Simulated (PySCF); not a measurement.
The aim was a calculation of H2Al2Cl4O2, singlet, at a GFN2-xTB geometry (such geometries of metal compounds can be far from the true shape) with HF/STO-3G run with PySCF.

Here is a job for PySCF.
```python
from pyscf import gto, scf

mol = gto.M(
    atom='''
Al    1.395545    0.132348   -0.005911
Al   -1.395545   -0.132348    0.005911
O    -0.113885    1.200086   -0.017353
H    -0.204294    2.152785   -0.031129
Cl    2.323161    0.246422    1.795286
Cl    2.312911    0.193246   -1.814924
O     0.113885   -1.200086    0.017353
H     0.204294   -2.152785    0.031129
Cl   -2.312911   -0.193246    1.814924
Cl   -2.323161   -0.246422   -1.795286
''',
    basis='sto-3g',
    charge=0,
    spin=0,
    verbose=4,
)

mf = scf.RHF(mol)
mf.kernel
print('E =', mf.e_tot)
```

Output, abridged:

```
PySCF version 2.14.0

[INPUT] verbose = 4
[INPUT] num. atoms = 10
[INPUT] num. electrons = 112
[INPUT] charge = 0
[INPUT] spin (= nelec alpha-beta = 2S) = 0
[INPUT] symmetry False subgroup None
[INPUT] Mole.unit = angstrom
[INPUT] Symbol           X                Y                Z      unit          X                Y                Z       unit  Magmom
[INPUT]  1 Al     1.395545000000   0.132348000000  -0.005911000000 AA    2.637197844506   0.250101473134  -0.011170171122 Bohr   0.0
[INPUT]  2 Al    -1.395545000000  -0.132348000000   0.005911000000 AA   -2.637197844506  -0.250101473134   0.011170171122 Bohr   0.0
[INPUT]  3 O     -0.113885000000   1.200086000000  -0.017353000000 AA   -0.215211459696   2.267833865925  -0.032792417440 Bohr   0.0
[INPUT]  4 H     -0.204294000000   2.152785000000  -0.031129000000 AA   -0.386059708892   4.068174055072  -0.058825284532 Bohr   0.0
[INPUT]  5 Cl     2.323161000000   0.246422000000   1.795286000000 AA    4.390138033271   0.465670091068   3.392598855266 Bohr   0.0
[INPUT]  6 Cl     2.312911000000   0.193246000000  -1.814924000000 AA    4.370768340494   0.365182014668  -3.429709296900 Bohr   0.0
[INPUT]  7 O      0.113885000000  -1.200086000000   0.017353000000 AA    0.215211459696  -2.267833865925   0.032792417440 Bohr   0.0
[INPUT]  8 H      0.204294000000  -2.152785000000   0.031129000000 AA    0.386059708892  -4.068174055072   0.058825284532 Bohr   0.0
[INPUT]  9 Cl    -2.312911000000  -0.193246000000   1.814924000000 AA   -4.370768340494  -0.365182014668   3.429709296900 Bohr   0.0
[INPUT] 10 Cl    -2.323161000000  -0.246422000000  -1.795286000000 AA   -4.390138033271  -0.465670091068  -3.392598855266 Bohr   0.0

nuclear repulsion = 933.416630637265
number of shells = 38
number of NR pGTOs = 198
number of NR cGTOs = 66
basis = sto-3g
ecp = {}
E = 0
```

**Question.** Diagnose this run.

**Answer.** mf.kernel was named but not called. No SCF is run; the script ends without an error and prints an energy of 0. Mend: mf.kernel().
```diff
 mf = scf.RHF(mol)
-mf.kernel
-print('E =', mf.e_tot)
+mf.kernel()
+mf.analyze()
```
The mended run converges to -2445.82627 Eh.
